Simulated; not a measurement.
`[SiH3][GeH2][SiH2][SiH2][GeH3]` + `OCO` → `O[SiH2][SiH2][GeH3]` + `O[CH2][GeH2][SiH3]`  (formal exchange of groups at the Si–Ge bond)

Isolated molecules relaxed with PBE0-D4/def2-TZVP; ΔE leaves out vibrations. CCSD(T)/CBS is the MP2 limit (def2-TZVPP, def2-QZVPP) plus CCSD(T) − MP2 in def2-TZVPP, frozen cores. This one scheme is used for every species. DFT in def2-TZVPP. For Ge outer-core shells are correlated without core-valence functions, which leaves a few kJ/mol of doubt a bond. Scalar relativity is left out up to krypton. One conformer a species, not always the lowest.

(1) Is it downhill or uphill in electronic energy at CCSD(T)/CBS, and by how much? (Estimate.)

(2) What do these levels give: PBE-D4, ωB97X-V, B2PLYP, r2SCAN, PBE0, HF/def2-TZVPP, MP2/def2-TZVPP, CCSD(T)/def2-TZVPP, HF/def2-QZVPP, SCS-MP2/def2-QZVPP, HF/CBS(def2), CCSD/CBS(def2)? (Estimate.)

Largest T1 diagnostic among the species: 0.013.

Results:

(1) The program gave: Downhill: ΔE = -14.4 kcal/mol.

(2) The program gave: PBE-D4 -9.2, ωB97X-V -13.4, B2PLYP -15.9, r2SCAN -13.0, PBE0 -11.7, HF/def2-TZVPP -18.3, MP2/def2-TZVPP -15.3, CCSD(T)/def2-TZVPP -13.7, HF/def2-QZVPP -18.9, SCS-MP2/def2-QZVPP -16.9, HF/CBS(def2) -19.0, CCSD/CBS(def2) -15.3 kcal/mol.

In def2-TZVPP, CCSD(T) changes the Hartree–Fock value by +4.6 kcal/mol (the triples alone add +1.0 kcal/mol) and MP2 changes it by +3.1 kcal/mol. The D4 term adds +2.7 kcal/mol with B3LYP and +1.7 kcal/mol with PBE0; it sums over pairs of atoms, weighted by their polarisabilities, and B3LYP, whose exchange is more repulsive, gets the larger term. From PBE to PBE0 (25 % exact exchange), in def2-TZVPP and without D4, ΔE moves by −0.8 kcal/mol.

B3LYP here is the variant with VWN-RPA as its local correlation; programs differ in this.

Wall times of runs on species here (7 to 17 atoms): PBE-D4/def2-TZVPP single point (4 runs), 1.1 to 6 s each on 2 to 4 threads, plus one NVIDIA H100 GPU for one of the runs; CCSD(T)/def2-TZVPP single point (4 runs), 12 s to 4.4 min each on 2 to 4 threads, plus one NVIDIA H100 GPU for one of the runs. They ran on AMD EPYC 7R13 or Arm Neoverse V2 (where recorded). Some hosts and some GPUs were shared, so the times are rough. The program was a development build.
